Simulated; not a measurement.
Values are calculated unless marked as measured or tabulated.
Polarisability of the krypton ion Kr7+, [Ar] 3d10 4s1, at imaginary frequency. Code: a radial shooting solver on a logarithmic mesh with Libxc functionals. Model: scalar-relativistic Kohn-Sham, LDA (Slater exchange, Perdew-Wang correlation), spin-polarised, spherical densities, finite nucleus; open shells are filled with parallel spins first; Fermi nuclear charge, rms radius 4.1884 fm. Response by self-consistent Sternheimer equations with the Hartree and adiabatic LDA kernel, the relativistic mass of each level held fixed and spin-orbit coupling left out.

| w (hartree) | alpha1(iw) (bohr^3) | alpha2(iw) (bohr^5) |
|---|---|---|
| 0.00266 | 1.637 | 1.375 |
| 0.0143 | 1.637 | 1.374 |
| 0.0360 | 1.634 | 1.374 |
| 0.0697 | 1.625 | 1.372 |
| 0.118 | 1.601 | 1.369 |
| 0.186 | 1.552 | 1.360 |
| 0.280 | 1.457 | 1.342 |
| 0.413 | 1.297 | 1.306 |
| 0.605 | 1.066 | 1.236 |
| 0.892 | 0.7949 | 1.108 |
| 1.35 | 0.5446 | 0.8975 |
| 2.12 | 0.3585 | 0.6154 |
| 3.59 | 0.2311 | 0.3390 |
| 6.94 | 0.1296 | 0.1457 |
| 17.5 | 0.04218 | 0.03860 |

Static values: alpha1 = 1.637 bohr^3 (0.2426 angstrom^3; uncoupled 2.082), alpha2 = 1.375 bohr^5, alpha3 = 2.495 bohr^7. C6 = 2.014, C8 = 11.47, triple-dipole C9 = 2.152 atomic units. One-pole (London) frequency 4 C6 / (3 alpha1^2) = 1.002 hartree, against 4.409 for minus the highest occupied eigenvalue.

Run time: the calculation behind this took 0.68 s of wall time on one thread (processor not recorded).
